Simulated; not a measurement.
`N[CH2][GeH]([OH])[F]`. The species carries charge 0 and has multiplicity 1. Geometry: relaxed with PBE0-D4/def2-TZVP. It is one conformer, not always the lowest.

```xyz
11

N     1.126    1.463   -0.335
C    -0.053    0.666   -0.639
Ge   -0.280   -0.722    0.705
O    -1.139   -2.057   -0.073
F    -1.331   -0.147    1.972
H     1.977    0.942   -0.505
H     1.163    2.291   -0.914
H    -0.943    1.294   -0.554
H    -0.078    0.202   -1.635
H     0.989   -1.198    1.435
H    -1.430   -2.735    0.542
```

Problem. What is the dipole moment at r2SCAN/def2-TZVPP? (Best estimate.)

Solution. Computed: 2.53 D, with components (1.72, -0.18, -1.85) D in this frame, pointing from negative to positive charge.

Problem. And with PBE, B3LYP, ωB97M-V? (An estimate is asked.)

Solution. The program gave: PBE 2.48 D, B3LYP 2.57 D, ωB97M-V 2.56 D.

Problem. Give the Mulliken charges with r2SCAN, PBE, ωB97M-V in def2-TZVPP. (Estimate.)

Solution. The calculation gave: 
| atom | r2SCAN | PBE | ωB97M-V |
| --- | --- | --- | --- |
| N1 | -0.36 | -0.34 | -0.29 |
| C2 | -0.12 | -0.20 | -0.26 |
| Ge3 | 0.72 | 0.63 | 0.70 |
| O4 | -0.45 | -0.39 | -0.42 |
| F5 | -0.39 | -0.35 | -0.39 |
| H6 | 0.14 | 0.15 | 0.11 |
| H7 | 0.14 | 0.14 | 0.11 |
| H8 | 0.08 | 0.11 | 0.14 |
| H9 | 0.09 | 0.12 | 0.14 |
| H10 | -0.05 | -0.05 | -0.01 |
| H11 | 0.19 | 0.18 | 0.17 |

B3LYP here is the variant with VWN-RPA as its local correlation; programs differ in this.

Wall-clock times of runs on this molecule (11 atoms): PBE0-D4/def2-TZVPP single point, 3.4 s; wB97M-V/def2-TZVPP single point, 13 s; PBE0-D4/def2-TZVP relaxation, 45 s. They ran on 4 threads of Arm Neoverse V1. The hosts were shared, and the program was a development build.
